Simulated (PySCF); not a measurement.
# A series of derivatives of [AlH3-][O+]1CCCC1

Parent skeleton `[AlH3-:1][O+:2]1[CH2:3][CH2:4][CH2:5][CH2:6]1`; one hydrogen on atom 3 is replaced by X. Hydrogens on one atom are averaged.

No solvent model, a single conformation, non-relativistic, one averaged value for each set of equivalent atoms. Structure optimised with PBE0-D3(BJ)/def2-SVP; NMR shieldings at PBE0/pcSseg-1/GIAO; PySCF 2.14.

References, each an isolated molecule treated in the same way: ²⁷Al (489.28 ppm) against AlH4-; ¹⁷O (334.56 ppm) against H2O; TMS for ¹³C (184.41 ppm), ¹H (31.27 ppm).

Parent (X = H): Al1 78.2, O2 40.0, C3 73.2, C4 28.6, C5 28.6, C6 73.2, H(Al1) 4.17, H(C3) 3.99, H(C4) 1.88 ppm. Effects are Δδ = δ(X) − δ(H), positive for deshielding.

Question: Give Δδ (ppm) for X = SOCH3, COO-, allyl, nPr, CF3, N=CH2, CH=NH, CH2OCH3, OCOCH3.

Answer: 
| X | SMILES | Al1 | O2 | C3 | C4 | C5 | C6 | H(Al1) | H(C3) | H(C4) |
| --- | --- | --- | --- | --- | --- | --- | --- | --- | --- | --- |
| SOCH3 | C[S@@](=O)[C@H]1CCC[O+]1[AlH3-] | +13.2 | +34.1 | +23.9 | -1.7 | -1.2 | +6.3 | +0.06 | +0.79 | +0.64 |
| COO- | O=C([O-])[C@H]1CCC[O+]1[AlH3-] | -16.2 | +26.0 | +13.1 | +3.4 | -2.3 | -3.3 | -0.17 | +0.25 | -0.06 |
| allyl | C=CC[C@@H]1CCC[O+]1[AlH3-] | +9.9 | +29.1 | +14.1 | +6.2 | -0.3 | -0.1 | +0.08 | +0.45 | -0.09 |
| nPr | CCC[C@@H]1CCC[O+]1[AlH3-] | -4.2 | +18.9 | +11.5 | +2.9 | -0.1 | +1.4 | -0.02 | +0.45 | +0.03 |
| CF3 | FC(F)(F)[C@@H]1CCC[O+]1[AlH3-] | +16.2 | +25.5 | +8.3 | -1.1 | -1.4 | +1.9 | +0.08 | +0.73 | +0.21 |
| N=CH2 | C=N[C@@H]1CCC[O+]1[AlH3-] | -2.0 | +55.9 | +30.0 | +5.5 | -4.3 | -1.1 | +0.03 | +0.40 | +0.07 |
| CH=NH | [H]/N=C\[C@@H]1CCC[O+]1[AlH3-] | +4.0 | +8.1 | +14.0 | +1.1 | -2.7 | -0.3 | +0.07 | +0.59 | +0.06 |
| CH2OCH3 | COC[C@@H]1CCC[O+]1[AlH3-] | -4.1 | +21.6 | +10.3 | +2.2 | -0.9 | +2.0 | -0.05 | +0.19 | -0.24 |
| OCOCH3 | CC(=O)O[C@H]1CCC[O+]1[AlH3-] | -1.1 | +52.8 | +25.5 | +5.9 | -3.3 | +0.9 | -0.09 | +2.57 | +0.00 |

Question: Which position responds most, and to which substituents?

Answer: O2: from +8.1 ppm with CH=NH to +55.9 ppm with N=CH2.

Experimental scales use liquid or dissolved standards, which lie at an offset from isolated H2O (liquid H2O: subtract about 36 ppm).

Run times: 10 timed runs behind this (PBE0/pcSseg-1 NMR shielding; inputs of 17 to 26 atoms) took 27 to 89 s of wall time each (median 51 s), on one thread of various Arm Neoverse processors (where recorded). Some hosts were shared with other jobs, which can slow a run.
